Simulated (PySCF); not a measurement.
An unknown is described by computed data only.

Elements present: C, H, N, O and Si. Monoisotopic mass: 117.0610 u.

* Dipole: 0.56 D [wB97X-D/def2-SVPD]
* UV, strongest line: among the 8 lowest singlet transitions: S6 at 7.64 eV (162 nm, f = 0.391) [TDDFT wB97X-D/def2-SVPD]
* Rotational structure: rotational constants A, B, C: 8.045, 0.765, 0.750 GHz [GFN2-xTB]
* Triplet: lowest triplet excitation (Tamm–Dancoff): 4.66 eV [TDA wB97X-D/def2-SVPD]
* UV, first state: lowest singlet excitation: 6.12 eV (203 nm, f = 0.007) [TDDFT wB97X-D/def2-SVPD]
* 1H NMR: chemical shifts (computed TMS as zero) by class: 6.04 (1 H), 5.31 (1 H), 5.24 (1 H), 5.11 (2 H), 3.82 (3 H), 3.41 (2 H), -0.07 (1 H) ppm [GIAO PBE0/pcSseg-1]
* 13C NMR: chemical shifts (computed TMS as zero) by class: 149.0 (1 C), 119.1 (1 C), 52.1 (1 C), 47.1 (1 C) ppm [GIAO PBE0/pcSseg-1]
* NMR, other nuclei: isotropic shieldings of nuclei other than C and H, by class: 242 (1 N), 340 (1 O), 378 (1 Si) ppm [GIAO PBE0/pcSseg-1]
* Polarisability: 86.6 au [wB97X-D/def2-SVPD]

The electronic properties come from PySCF, for the isolated species, density fitting. Levels stand in brackets. One conformer (not necessarily the lowest) at the GFN2-xTB geometry, without solvent, vibrations or thermal averaging. NMR classes are plain means over equivalent atoms (diastereotopic ones count apart unless rotation or inversion swaps them), as if these changed places fast.

Question: Which formula fits the mass and the elements?

Answer: C4H11NOSi (calculated 117.0610). No other formula that holds each of these elements comes within 0.0003 u with a fitting electron parity and a possible valence count.

Question: Propose a structure and show how it fits.

Answer: Numbering: `[CH2:1]=[CH:2][CH2:3][NH:4][SiH2:5][O:6][CH3:7]`. Its formula, C4H11NOSi, gives 1 degree of unsaturation: 0 rings and 1 π bond in the structure found. 4 carbons fall into 4 classes; from least to most shielded: alkene CH carbon [C2] (149.0 ppm), terminal =CH2 carbon [C1] (119.1 ppm), methoxy carbon [C7] (52.1 ppm), sp3 carbon bound to nitrogen [C3] (47.1 ppm). Hydrogen classes from least to most shielded: 1 H on an alkene CH carbon, C2 (6.04 ppm), 1 H on a terminal =CH2 carbon, C1 (5.31 ppm), 1 H on a terminal =CH2 carbon, C1 (5.24 ppm), 2 H on an oxygen-bound silicon, Si5 (5.11 ppm), 3 H on a methoxy carbon, C7 (3.82 ppm), 2 H on an sp3 carbon bound to nitrogen, C3 (3.41 ppm, a mean of values up to 1.0 ppm apart in this geometry), 1 H on a silicon-bound nitrogen, N4 (-0.07 ppm). The other shieldings belong to: 242 ppm, silicon-bound nitrogen [N4]; 340 ppm, silyl ether oxygen [O6]; 378 ppm, oxygen-bound silicon [Si5]. The optimised geometry has point group C1 and is an asymmetric top. Structure: `C=CCN[SiH2]OC`. Computed isomers that give other values at the same levels: `C=C[Si@@H](O)N(C)C` (13C chemical shifts (computed TMS as zero) by class: 146.2 (1 C), 141.7 (1 C), 39.2 (2 C) ppm); `CO[C@@H]1CCN[SiH2]1` (13C chemical shifts (computed TMS as zero) by class: 78.2 (1 C), 61.3 (1 C), 48.2 (1 C), 34.7 (1 C) ppm); `[H]/N=C/C(C)(C)[SiH2]O` (13C chemical shifts (computed TMS as zero) by class: 193.4 (1 C), 33.1 (1 C), 24.9 (2 C) ppm). The assignments are read from this structure; whether some other isomer fits the data as well wasn't checked.

The values belong to the conformer `[CH2:1]=[CH:2][CH2:3][NH:4][SiH2:5][O:6][CH3:7]`: C1–C2–C3–N4 -129°, C2–C3–N4–Si5 142°, C3–N4–Si5–O6 176°, N4–Si5–O6–C7 176°.

Wall time of the runs with 18 atoms in the input: PBE0/pcSseg-1 NMR shielding (4 runs), 45 to 51 s each; TDDFT wB97X-D/def2-SVPD, 1.7 min. They ran on one thread of Arm Neoverse N1 or Arm Neoverse V1. This isn't a like-for-like benchmark. The hosts were shared with other jobs, which can slow a run.
